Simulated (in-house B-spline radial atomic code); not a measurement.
What moves the levels of neutral flerovium ([Rn] 5f14 6d10 7s2 7p2)? Level of theory: Dirac-Hartree-Fock, average of configuration, Fermi nucleus of rms radius 6.10357 fm; calculated with a B-spline radial code for spherical atoms.

Baseline run (computed): total energy -49715.8692 hartree, 1s1/2 at -7424.327 hartree, 7p3/2 at -5.0142 eV with <r> = 3.964 bohr.

Scaling the speed of light c (a factor of 100 is close to the non-relativistic limit):

| c/c0 | ΔE (hartree) | 7p3/2 level (eV) | 7p3/2 <r> (bohr) |
| --- | --- | --- | --- |
| 0.95 | -1339 | -4.84819 | 4.032 |
| 0.98 | -486.06 | -4.95056 | 3.988 |
| 1.02 | 432.78 | -5.074 | 3.943 |
| 1.5 | 4658.7 | -5.76635 | 3.784 |
| 100 | 7027.1 | -6.17284 | 3.746 |

Changing the nucleus:

| nucleus | ΔE (eV) |
| --- | --- |
| Gaussian nucleus of rms radius 6.10357 fm | -63.5 |
| uniform spherical nucleus of rms radius 6.10357 fm | 11.4 |
| Gaussian nucleus of rms radius 0.01 fm | -5810 |
| Fermi nucleus of rms radius 5.9815 fm | -125 |
| Fermi nucleus of rms radius 6.2256 fm | 125 |

A larger nucleus binds the electrons less, roughly as the density at the nucleus times the change of the nuclear <r²>. At equal rms radius the shape enters only through higher moments. A radius of 0.01 fm is nearly a point.

(1) The nuclear charge is raised by 0.1. What does the Hellmann-Feynman theorem predict for the energy, and what is found?

Answers

(1) dE/dZ ≈ -Σ<1/r>, which is -1220.43 at the start and -1222.98 at the end; their mean times 0.1 is -122.17 hartree, and the two runs differ by -122.06 hartree. The gap comes from the finite nucleus, inside which the potential is weaker than 1/r.

Timing: 12 timed runs behind this took 1.5 to 4.3 s of wall time each (median 2.1 s), on one thread (processor not recorded).
